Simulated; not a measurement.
Basis sets compared for InCp* (C₁₀H₁₅In). Total charge 0; singlet. Geometry PBE-D4/def2-SVP. The program on 2 threads of AMD EPYC 7R13 on a shared host and a share (18 GiB) of an NVIDIA H100 80GB HBM3; times are rough, and most runs start from earlier orbitals.

Cartesian coordinates in Å:
```
In 2.0065 -1.2260 0.7103
C -0.5457 0.7838 2.5498
C -0.1844 0.3153 1.1694
C 0.6022 1.0467 0.2098
C 1.2011 2.4077 0.4213
C 0.5917 0.3102 -1.0279
C 1.1782 0.7690 -2.3323
C -0.2021 -0.8762 -0.8332
C -0.5828 -1.8621 -1.9004
C -0.6821 -0.8727 0.5248
C -1.6504 -1.8541 1.1203
H -1.4727 1.4002 2.5402
H 0.2496 1.4118 2.9990
H -0.7327 -0.0615 3.2421
H 2.0735 2.5860 -0.2387
H 1.5390 2.5588 1.4663
H 0.4647 3.2138 0.2043
H 1.4796 -0.0813 -2.9766
H 0.4469 1.3703 -2.9180
H 2.0721 1.4078 -2.1863
H 0.2114 -1.9770 -2.6653
H -1.5024 -1.5424 -2.4401
H -0.7906 -2.8681 -1.4842
H -1.5621 -2.8584 0.6598
H -2.7039 -1.5256 0.9733
H -1.5046 -1.9756 2.2125
```

In the def2 sets In takes a core potential; there is no spin–orbit coupling. Single mean-field runs in def2-TZVP are fitted with def2-universal-jkfit.

Binding counts from free atoms (In doublet, C triplet, H doublet) in the same basis, without a counterpoise term.

| level | functions | energy (Eh) | HOMO (eV) | LUMO (eV) | binding per atom (eV) | wall time |
| --- | --- | --- | --- | --- | --- | --- |
| PBE-D4/def2-SVP | 241 | -579.4915 | -4.58 | -1.24 | 4.59 | 1.8 s |
| PBE0-D4/def2-SVP | 241 | -579.5495 | -5.51 | -0.62 | 4.53 | 2 s |

**Question.** Estimate the rows for PBE-D4/def2-TZVP (with forces), PBE0-D4/def2-TZVP (with forces).

**Answer.** 
```json
{"level": "PBE-D4/def2-TZVP (with forces)", "functions": "450", "energy (Eh)": "-579.9076", "HOMO (eV)": "-4.63", "LUMO (eV)": "-1.36", "binding per atom (eV)": "4.54", "wall time": "2.6 s"}
{"level": "PBE0-D4/def2-TZVP (with forces)", "functions": "450", "energy (Eh)": "-579.9556", "HOMO (eV)": "-5.52", "LUMO (eV)": "-0.75", "binding per atom (eV)": "4.47", "wall time": "2.8 s"}
```
